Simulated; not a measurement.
Bonds to the group Y in Y-SnCl3. Gas-phase values, no solvent. Each species was relaxed from one start; no search for lower structures was made at this level. In the def2 sets, heavy atoms carry core potentials. Strings in code marks are SMILES.

The numbers are results of CAM-B3LYP-D3(BJ)/def2-TZVP // PBE0-D3(BJ)/def2-SVP, not measurements. All candidates: neutral, multiplicity 1.

- dipole moment = 4.47 D
- HOMO = -9.28 eV
- LUMO = -1.20 eV

Task: Say which member has these values.
A) `C[CH](C)[Sn]([Cl])([Cl])[Cl]`
B) `[Cl][Sn]([Cl])([Cl])[c]1ccccc1`
C) `[CH3][Sn]([Cl])([Cl])[Cl]`
D) `C=[CH][Sn]([Cl])([Cl])[Cl]`

Result: B, `[Cl][Sn]([Cl])([Cl])[c]1ccccc1`. The others give `C=[CH][Sn]([Cl])([Cl])[Cl]`: 3.68 D, -10.40 eV, -1.26 eV; `[CH3][Sn]([Cl])([Cl])[Cl]`: 3.52 D, -10.41 eV, -1.24 eV; `C[CH](C)[Sn]([Cl])([Cl])[Cl]`: 4.20 D, -9.68 eV, -1.19 eV
